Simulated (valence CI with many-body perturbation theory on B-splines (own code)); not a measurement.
# E1 line list for Cn CVI

Calculated by relativistic CI+MBPT: five valence electrons over a frozen Dirac-Fock core [He], a basis of 9 s, 9 p, 8 d, 6 f, 3 g, 1 h functions for each j, with the one-electron correlation potential Σ1, the two-electron term Σ2, the three-electron term Σ3, Breit, model QED; selected CI, second order for the rest (own B-spline code, finite nucleus).

The last digits are not significant, and no measured levels were compared; by estimate large intervals hold to a few tenths of a per cent, small ones and those within an open d or f shell to about a per cent. Among the levels kept, up to 1700 cm⁻¹ of a level comes from second order outside the variational space, and about a tenth of that is noise between levels of different J, which matters for small intervals. The start configuration was taken from a lighter ion of the sequence.

Lines 51 to 100 of 264 in falling wavelength, among levels below 34160 eV, chosen from the strongest by gf and those to the six lowest levels. Wavelengths and rates use the calculated energies. Electric multipoles are in the length gauge, E1 and E2 with the static RPA response of the core. Weak lines are less certain than strong ones. Lines between different terms over intervals too small for the method are left out, as are lines whose strength nearly cancels. The highest levels of a list are the least certain.

Levels are named by their leading jj configuration (3d3/2^4 stands for four electrons in 3d with j = 3/2), which in mixed levels can hold well under half, so a name can repeat and another be missing. Letters in brackets count levels of one name in rising energy.

| λ vac (nm) | Upper | Lower | A (s⁻¹) | S (a.u.) |
| --- | --- | --- | --- | --- |
| 1.512 | (2s 2p1/2^2 2p3/2^2) J=1/2 | (2s^2 2p1/2 2p3/2^2) J=3/2 | 8.24e+06 | 2.81e-08 |
| 1.505 | (2s 2p1/2^2 2p3/2^2) J=3/2 | (2s^2 2p1/2 2p3/2^2) J=3/2 | 4.15e+10 | 2.79e-04 |
| 1.472 | (2p1/2^2 2p3/2^3) J=3/2 | (2s 2p1/2 2p3/2^3) J=5/2 | 2.59e+11 | 1.63e-03 |
| 1.414 | (2p1/2^2 2p3/2^3) J=3/2 | (2s 2p1/2 2p3/2^3) J=3/2 [a] | 5.78e+10 | 3.23e-04 |
| 0.8809 | (2s^2 2p1/2^2 4p3/2) J=3/2 | (2s^2 2p1/2^2 4s) J=1/2 | 2.32e+13 | 3.13e-02 |
| 0.8790 | (2s^2 2p1/2^2 4d3/2) J=3/2 | (2s^2 2p1/2^2 4p1/2) J=1/2 | 3.16e+13 | 4.24e-02 |
| 0.8506 | (2s^2 2p1/2 2p3/2 3p1/2) J=3/2 [b] | (2s^2 2p1/2^2 4s) J=1/2 | 1.26e+13 | 1.53e-02 |
| 0.7075 | (2s 2p1/2^2 2p3/2 3s) J=3/2 [a] | (2s^2 2p1/2^2 4s) J=1/2 | 3.58e+11 | 2.50e-04 |
| 0.4670 | (2s^2 2p1/2^2 5s) J=1/2 | (2s 2p1/2^2 2p3/2 3s) J=3/2 [a] | 1.07e+12 | 1.08e-04 |
| 0.4269 | (2s^2 2p1/2 2p3/2 3d3/2) J=5/2 [b] | (2s 2p1/2^2 2p3/2 3s) J=3/2 [b] | 7.57e+11 | 1.74e-04 |
| 0.4203 | (2s^2 2p1/2^2 5s) J=1/2 | (2s^2 2p1/2 2p3/2 3p1/2) J=3/2 [b] | 5.88e+13 | 4.31e-03 |
| 0.4188 | (2s^2 2p1/2^2 5p1/2) J=1/2 | (2s^2 2p1/2^2 4d3/2) J=3/2 | 9.97e+13 | 7.23e-03 |
| 0.4133 | (2s^2 2p1/2^2 5s) J=1/2 | (2s^2 2p1/2^2 4p3/2) J=3/2 | 1.21e+14 | 8.43e-03 |
| 0.4062 | (2s^2 2p1/2 2p3/2 3d3/2) J=5/2 [b] | (2s 2p1/2^2 2p3/2 3s) J=3/2 [a] | 5.69e+11 | 1.13e-04 |
| 0.4054 | (2s^2 2p1/2 2p3/2 3d3/2) J=3/2 [b] | (2s 2p1/2^2 2p3/2 3s) J=3/2 [a] | 9.98e+11 | 1.31e-04 |
| 0.4027 | (2s^2 2p1/2 2p3/2 3d3/2) J=1/2 [b] | (2s 2p1/2^2 2p3/2 3s) J=3/2 [a] | 1.52e+12 | 9.77e-05 |
| 0.3734 | (2s^2 2p1/2 2p3/2 3d3/2) J=3/2 [a] | (2s^2 2p1/2 2p3/2 3p1/2) J=3/2 [b] | 7.56e+12 | 7.77e-04 |
| 0.3715 | (2s^2 2p1/2 2p3/2 3d3/2) J=1/2 [a] | (2s^2 2p1/2 2p3/2 3p1/2) J=3/2 [b] | 4.03e+12 | 2.04e-04 |
| 0.3704 | (2s^2 2p1/2 2p3/2 3d3/2) J=5/2 [b] | (2s^2 2p1/2 2p3/2 3p1/2) J=3/2 [b] | 4.48e+13 | 6.74e-03 |
| 0.3698 | (2s^2 2p1/2 2p3/2 3d3/2) J=3/2 [b] | (2s^2 2p1/2 2p3/2 3p1/2) J=3/2 [b] | 3.46e+13 | 3.46e-03 |
| 0.3678 | (2s^2 2p1/2 2p3/2 3d3/2) J=3/2 [a] | (2s^2 2p1/2^2 4p3/2) J=3/2 | 2.49e+12 | 2.45e-04 |
| 0.3675 | (2s^2 2p1/2 2p3/2 3d3/2) J=1/2 [b] | (2s^2 2p1/2 2p3/2 3p1/2) J=3/2 [b] | 4.01e+13 | 1.96e-03 |
| 0.3660 | (2s^2 2p1/2 2p3/2 3d3/2) J=1/2 [a] | (2s^2 2p1/2^2 4p3/2) J=3/2 | 1.74e+12 | 8.42e-05 |
| 0.3650 | (2s^2 2p1/2 2p3/2 3d3/2) J=5/2 [b] | (2s^2 2p1/2^2 4p3/2) J=3/2 | 1.75e+13 | 2.52e-03 |
| 0.3643 | (2s^2 2p1/2 2p3/2 3d3/2) J=3/2 [b] | (2s^2 2p1/2^2 4p3/2) J=3/2 | 2.17e+13 | 2.07e-03 |
| 0.3621 | (2s^2 2p1/2 2p3/2 3d3/2) J=1/2 [b] | (2s^2 2p1/2^2 4p3/2) J=3/2 | 2.51e+13 | 1.18e-03 |
| 0.3608 | (2s^2 2p1/2^2 3d3/2) J=3/2 | (2s^2 2p1/2^2 3p1/2) J=1/2 | 1.06e+14 | 9.87e-03 |
| 0.3601 | (2s^2 2p1/2 2p3/2 3p3/2) J=1/2 [a] | (2s^2 2p1/2 2p3/2 3s) J=3/2 [b] | 3.73e+13 | 1.72e-03 |
| 0.3599 | (2s^2 2p1/2 2p3/2 3p3/2) J=3/2 [a] | (2s^2 2p1/2 2p3/2 3s) J=3/2 [b] | 8.93e+13 | 8.22e-03 |
| 0.3593 | (2s^2 2p1/2 2p3/2 3p3/2) J=1/2 [a] | (2s^2 2p1/2 2p3/2 3s) J=1/2 | 8.81e+13 | 4.03e-03 |
| 0.3591 | (2s^2 2p1/2 2p3/2 3p3/2) J=3/2 [a] | (2s^2 2p1/2 2p3/2 3s) J=1/2 | 2.78e+13 | 2.55e-03 |
| 0.3591 | (2s^2 2p1/2 2p3/2 3d3/2) J=5/2 [a] | (2s^2 2p1/2 2p3/2 3p1/2) J=5/2 | 2.98e+13 | 4.09e-03 |
| 0.3588 | (2s^2 2p1/2 2p3/2 3p3/2) J=5/2 [a] | (2s^2 2p1/2 2p3/2 3s) J=5/2 | 6.70e+12 | 9.17e-04 |
| 0.3587 | (2s^2 2p1/2 2p3/2 3d3/2) J=5/2 [a] | (2s^2 2p1/2 2p3/2 3p1/2) J=3/2 [a] | 7.73e+13 | 1.06e-02 |
| 0.3583 | (2s^2 2p1/2 2p3/2 3p3/2) J=7/2 | (2s^2 2p1/2 2p3/2 3s) J=5/2 | 1.47e+14 | 2.68e-02 |
| 0.3582 | (2s^2 2p1/2 2p3/2 3p3/2) J=3/2 [a] | (2s^2 2p1/2 2p3/2 3s) J=5/2 | 1.97e+13 | 1.78e-03 |
| 0.3581 | (2s^2 2p1/2 2p3/2 3d3/2) J=3/2 [a] | (2s^2 2p1/2 2p3/2 3p1/2) J=3/2 [a] | 3.64e+13 | 3.30e-03 |
| 0.3580 | (2s^2 2p1/2 2p3/2 3d3/2) J=3/2 [a] | (2s^2 2p1/2 2p3/2 3p1/2) J=1/2 | 6.03e+13 | 5.46e-03 |
| 0.3579 | (2s^2 2p1/2 2p3/2 3p3/2) J=5/2 [a] | (2s^2 2p1/2 2p3/2 3s) J=3/2 [a] | 1.42e+14 | 1.93e-02 |
| 0.3578 | (2s^2 2p1/2 2p3/2 3d3/2) J=7/2 | (2s^2 2p1/2 2p3/2 3p1/2) J=5/2 | 1.08e+14 | 1.96e-02 |
| 0.3574 | (2s^2 2p1/2 2p3/2 3p3/2) J=1/2 [a] | (2s^2 2p1/2 2p3/2 3s) J=3/2 [a] | 2.12e+13 | 9.58e-04 |
| 0.3573 | (2s^2 2p1/2 2p3/2 3p3/2) J=3/2 [a] | (2s^2 2p1/2 2p3/2 3s) J=3/2 [a] | 9.13e+12 | 8.22e-04 |
| 0.3563 | (2s^2 2p1/2 2p3/2 3d3/2) J=1/2 [a] | (2s^2 2p1/2 2p3/2 3p1/2) J=3/2 [a] | 6.17e+12 | 2.76e-04 |
| 0.3562 | (2s^2 2p1/2 2p3/2 3d3/2) J=1/2 [a] | (2s^2 2p1/2 2p3/2 3p1/2) J=1/2 | 9.73e+13 | 4.34e-03 |
| 0.3562 | (2s^2 2p1/2^2 3p3/2) J=3/2 | (2s^2 2p1/2^2 3s) J=1/2 | 1.51e+14 | 1.35e-02 |
| 0.3558 | (2s^2 2p1/2 2p3/2 3d3/2) J=5/2 [b] | (2s^2 2p1/2 2p3/2 3p1/2) J=5/2 | 2.85e+13 | 3.80e-03 |
| 0.3554 | (2s^2 2p1/2 2p3/2 3d3/2) J=5/2 [b] | (2s^2 2p1/2 2p3/2 3p1/2) J=3/2 [a] | 1.21e+13 | 1.60e-03 |
| 0.3552 | (2s^2 2p1/2 2p3/2 3d3/2) J=3/2 [b] | (2s^2 2p1/2 2p3/2 3p1/2) J=5/2 | 2.28e+13 | 2.02e-03 |
| 0.3548 | (2s^2 2p1/2 2p3/2 3d3/2) J=3/2 [b] | (2s^2 2p1/2 2p3/2 3p1/2) J=3/2 [a] | 2.45e+13 | 2.16e-03 |
| 0.3546 | (2s^2 2p1/2 2p3/2 3p3/2) J=3/2 [b] | (2s^2 2p1/2 2p3/2 3s) J=3/2 [b] | 2.65e+13 | 2.33e-03 |

Cost: the run behind this took 3 min of wall time on one thread of AMD EPYC 7R43 (Zen 3). The host was shared, so the time is rough.
